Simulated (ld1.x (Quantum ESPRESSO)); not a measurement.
# Plane-wave convergence, TM potential for beryllium

```json
{
  "Element": "Be",
  "Generator": "ld1.x (Quantum ESPRESSO) 7.5",
  "Type": "norm-conserving Troullier–Martins (Kleinman–Bylander form)",
  "Functional": "PBE",
  "Relativity": "scalar-relativistic",
  "Frozen core": "[He]",
  "Valence charge": "2",
  "Reference configuration": "2s1 2p0 (charge +1)",
  "Partial waves": "2s (bound): rc 1.90 bohr; 2p (bound, empty): rc 4.20 bohr; 3d channel at -0.15 Ry: rc 4.20 bohr",
  "Local potential": "all-electron potential smoothed inside 1.45 bohr (lloc = -1)",
  "Core correction": "a·sin(br)/r model core inside 1.20 bohr"
}
```

The pseudo-atom Hamiltonian at the reference potential is diagonalised in spherical Bessel functions j_l(qr) that vanish at 20 bohr, with q² up to the cutoff. All-electron valence levels (Ry): 2s -1.0070, 2p -0.7186.

How do the lowest levels (Ry) of each channel move with the cutoff, and are there ghosts?

```
cutoff (Ry)     s #1     p #1     d #1     f #1    f #2  Σ f·Δε (mRy)
          8  -0.9975  -0.7181  -0.1735  -0.0490  0.0517           9.5
         10  -1.0027  -0.7185  -0.1735  -0.0490  0.0517           4.2
         12  -1.0052  -0.7185  -0.1735  -0.0490  0.0517           1.7
         15  -1.0061  -0.7185  -0.1735  -0.0490  0.0517           0.9
         18  -1.0062  -0.7185  -0.1735  -0.0490  0.0517           0.8
         21  -1.0063  -0.7186  -0.1735  -0.0490  0.0517           0.7
        400  -1.0070  -0.7186  -0.1735  -0.0490  0.0517           0.0
```

Result: no extra level below or beside the all-electron valence levels (s, p, d, f tested); 10 mRy is reached at 8 Ry and 1 mRy at 15 Ry.

Run time: the calculation behind this took 0.52 s on one thread (processor not recorded).
